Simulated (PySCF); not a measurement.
The aim was a calculation of allene (C$_{3}$H$_{4}$), singlet, at a GFN2-xTB geometry with PBE/6-31G run with PySCF.

The PySCF input:
```python
from pyscf import gto, scf, dft

mol = gto.Mole()
mol.atom = '''
    C    -0.000000   -0.000000    0.000000
    C    -0.024285   -0.007976    1.293233
    C     0.024285    0.007976   -1.293233
    H    -0.022800    0.905211    1.866297
    H    -0.047072   -0.928159    1.854534
    H     0.951478   -0.000770   -1.843280
    H    -0.881606    0.023718   -1.877551
'''
mol.basis = '6-31g'
mol.charge = 0
mol.spin = 0
mol.verbose = 4
mol.build()

mf = dft.RKS(mol)
mf.xc = 'pbe'
mf.kernel
print('E =', mf.e_tot)
```

Output, abridged:

```
PySCF version 2.14.0

[INPUT] verbose = 4
[INPUT] num. atoms = 7
[INPUT] num. electrons = 22
[INPUT] charge = 0
[INPUT] spin (= nelec alpha-beta = 2S) = 0
[INPUT] symmetry False subgroup None
[INPUT] Mole.unit = angstrom
[INPUT] Symbol           X                Y                Z      unit          X                Y                Z       unit  Magmom
[INPUT]  1 C      0.000000000000   0.000000000000   0.000000000000 AA    0.000000000000   0.000000000000   0.000000000000 Bohr   0.0
[INPUT]  2 C     -0.024285000000  -0.007976000000   1.293233000000 AA   -0.045891998935  -0.015072455570   2.443856185250 Bohr   0.0
[INPUT]  3 C      0.024285000000   0.007976000000  -1.293233000000 AA    0.045891998935   0.015072455570  -2.443856185250 Bohr   0.0
[INPUT]  4 H     -0.022800000000   0.905211000000   1.866297000000 AA   -0.043085755640   1.710600874944   3.526790197097 Bohr   0.0
[INPUT]  5 H     -0.047072000000  -0.928159000000   1.854534000000 AA   -0.088953188136  -1.753966310050   3.504561348694 Bohr   0.0
[INPUT]  6 H      0.951478000000  -0.000770000000  -1.843280000000 AA    1.798032833549  -0.001455089116  -3.483294370888 Bohr   0.0
[INPUT]  7 H     -0.881606000000   0.023718000000  -1.877551000000 AA   -1.665993889773   0.044820524222  -3.548057174903 Bohr   0.0

nuclear repulsion = 59.7031660323873
number of shells = 23
number of NR pGTOs = 82
number of NR cGTOs = 35
basis = 6-31g
ecp = {}
E = 0
```

Problem. Find the mistake and give the fix.

Solution. mf.kernel was named but not called. No SCF is run; the script ends without an error and prints an energy of 0. Mend: mf.kernel().
```diff
 mf.xc = 'pbe'
-mf.kernel
-print('E =', mf.e_tot)
+mf.kernel()
+mf.analyze()
```
The mended run converges to -116.46887 Eh.
